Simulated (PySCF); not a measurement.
Cartesian coordinates (Å):
```xyz
5

V     -0.0472    -0.2230    -0.0053
O      1.2543    -0.4597    -1.1745
H      1.9609    -0.5928    -1.8090
O     -1.3475     0.0089     1.1661
H     -2.0516     0.1315     1.8056
```
Charge 0, spin multiplicity 4.

Problem. Give the charge on the central atom (meta-Löwdin), highest occupied spin orbital and coordination number at the level B3LYP-D3(BJ)/def2-TZVP // r2SCAN-D4/def2-SVP run with PySCF 2.14.0.

Solution. 
- charge on the central atom (meta-Löwdin) = 0.91 e
- highest occupied spin orbital = -5.25 eV
- coordination number = 2
